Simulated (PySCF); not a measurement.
# 19F chemical shifts

Non-relativistic Hamiltonian, no solvent model, equivalent nuclei averaged, single conformer. GFN2-xTB geometry; GIAO PBE0/pcSseg-1 shieldings; PySCF.

Shieldings were converted by a linear fit to measured shifts: 19F (scatter 6.0 ppm rms, 7.0 ppm with the 5 outliers that the fit left out vs CFCl3, solution or neat liquid, with a term for F on sp3 carbon). Occasional misses reach two or three times the rms, and more in compound classes unlike the fitted ones.

**Question.** Give the 19F shifts of `FC(F)(F)[SiH]([SiH3])[SiH3]`, `FC(F)C#C[C@@H]1[SiH2][C@@H]1[SiH2]Cl`, `FC(F)(F)[SiH2][SiH2][SiH3]`.

**Answer.** 
```tsv
compound	environment	δ (ppm)
FC(F)(F)[SiH]([SiH3])[SiH3]	fluorine of a CF3 group (×3)	-48.8
[F:1][CH:2]([F:3])[C:4]#[C:5][C@@H:6]1[SiH2:7][C@@H:8]1[SiH2:9][Cl:10]	F3: fluorine of a CF2 group	-102.6
[F:1][CH:2]([F:3])[C:4]#[C:5][C@@H:6]1[SiH2:7][C@@H:8]1[SiH2:9][Cl:10]	F1: fluorine of a CF2 group	-104.2
FC(F)(F)[SiH2][SiH2][SiH3]	fluorine of a CF3 group (×3)	-52.1
```

**Question.** Order these by 19F shift, lowest first.
A. C=C(COC)[C@@](F)(Cl)CC
B. CC(C)S[C@@H]1C[Si@H]1CF
C. FC(F)(F)[SiH]([SiH3])[SiH3]
D. F[C@H]([SiH2]CCl)[SiH2]C(Cl)(Cl)Cl

**Answer.** D (-276.7 ppm, fluorine on an sp3 carbon), B (-264.6 ppm, fluorine on an sp3 carbon), A (-120.2 ppm, fluorine on an sp3 carbon), C (-48.8 ppm, fluorine of a CF3 group).

Cost: 7 timed runs behind this (PBE0/pcSseg-1 NMR shielding; inputs of 14 to 22 atoms) took 17 s to 2.1 min of wall time each (median 45 s), on one thread of various Arm Neoverse and Intel Xeon processors. The hosts were shared, so the times are rough.
